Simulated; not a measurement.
Reaction (redistribution): `[BH2][AlH][CH2][SiH3]` + `CN(C)[SiH3]` → `[BH2][AlH][N](C)[SiH3]` + `CC[SiH3]`

Calculated with an electronic-structure code (gas phase, PBE0-D4/def2-TZVP geometries, no zero-point term in ΔE). CCSD(T)/CBS is the MP2 limit (def2-TZVPP, def2-QZVPP) plus CCSD(T) − MP2 in def2-TZVPP, frozen cores. Functionals use def2-TZVPP. B3LYP here is the variant with VWN-RPA as its local correlation; programs differ in this. Each species was taken in one conformer, which may not be the lowest.

```csv
level,ΔE (kJ/mol),difference from CCSD(T)/CBS
PBE-D4,-97.9,10.0
PBE0-D4,-99.3,8.6
ωB97X-V,-103.4,4.5
PBE,-96.9,11.0
r2SCAN,-103.1,4.8
B3LYP,-103.2,4.7
CCSD(T)/def2-TZVPP,-108.2,-0.3
SCS-MP2/def2-QZVPP,-110.5,-2.6
MP2/CBS(def2),-109.9,-2.0
CCSD/CBS(def2),-107.6,0.3
CCSD(T)/CBS,-107.9,0
```

Largest T1 diagnostic among the species: 0.012.

CCSD(T)/CBS has its own doubt, a few kJ/mol and more with outer-core shells, so smaller differences from it don't rank the levels.

Wall times of runs on species here: CCSD(T)/def2-TZVPP single point (4 runs), 70 s to 15 min each. They ran on 2 to 4 threads of Arm Neoverse V2 or Intel Xeon Platinum 8581C (where recorded). Some shared hosts; development build.
